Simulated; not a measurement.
All-electron atom: Cm V in [Rn] 5f6. Method: scalar-relativistic Kohn-Sham, PBEsol, spin-unpolarised, spherical densities, point nucleus; computed with a radial shooting solver on a logarithmic mesh with Libxc functionals.

Local quantities along the radius. ELF = 1/(1 + alpha^2) is the electron localisation function; alpha = (tau - tau_W)/tau_unif compares the Pauli kinetic energy density with that of the uniform gas; 4 pi r^2 rho is in e/bohr; -r V(r) is the screened charge that the Kohn-Sham potential presents (atomic units); r v_xc is r times the local exchange-correlation potential (hartree bohr). tau is taken from the large components.

r (bohr)     ELF    alpha  4 pi r^2 rho  -r V(r)   r v_xc
0.0006111  1.000  0.01605         15.04    95.62  -0.1248
0.0008348  1.000  0.01830         22.44    95.46  -0.1433
0.00114    1.000  0.02152         32.96    95.23  -0.1686
0.001546   0.999  0.02620         46.91    94.94  -0.2006
0.002112   0.999  0.03381         65.43    94.54  -0.2411
0.002862   0.998  0.04632         87.00    94.02  -0.2874
0.00391    0.995  0.06989         110.4    93.30  -0.3403
0.005341   0.986   0.1181         130.4    92.35  -0.3948
0.007239   0.952   0.2235         140.3    91.14  -0.4436
0.009889   0.811   0.4834         137.0    89.54  -0.4824
0.0134     0.498    1.004         126.0    87.54  -0.5085
0.01831    0.335    1.410         124.9    84.95  -0.5492
0.02501    0.502   0.9958         150.2    81.73  -0.6627
0.0339     0.724   0.6179         184.6    77.86  -0.8020
0.04631    0.685   0.6773         185.0    73.04  -0.8854
0.06277    0.394    1.240         155.4    67.48  -0.8982
0.08575    0.461    1.080         163.7    60.95   -1.028
0.1171     0.703   0.6502         184.5    53.67   -1.217
0.1588     0.456    1.092         137.4    46.00   -1.192
0.2169     0.407    1.207         120.5    37.91   -1.272
0.294      0.713   0.6338         133.3    30.23   -1.498
0.4016     0.466    1.070         76.63    23.21   -1.357
0.5486     0.400    1.224         46.45    17.34   -1.284
0.7435     0.629   0.7675         39.00    12.63   -1.382
1.016      0.415    1.188         22.05    8.937   -1.262
1.377      0.515   0.9698         12.93    6.666   -1.208
1.881      0.562   0.8831         5.568    5.387   -1.042
2.569      0.200    2.000         1.051    4.663  -0.6243
3.482      0.008    10.87       0.07308    4.405  -0.4029
4.757      0.000    183.5      0.001190    4.135  -0.1350

On this mesh the ELF has minima near r = 0.018, 0.074, 0.18, 0.47, 1.0 bohr, which separate the shells, and maxima near 0.039 (0.75), 0.12 (0.70), 0.29 (0.71), 0.74 (0.63), 1.6 (0.59).

The calculation behind this took 0.2 s (wall time) on one thread of AMD EPYC 7R43. The host was shared, so the time is rough.
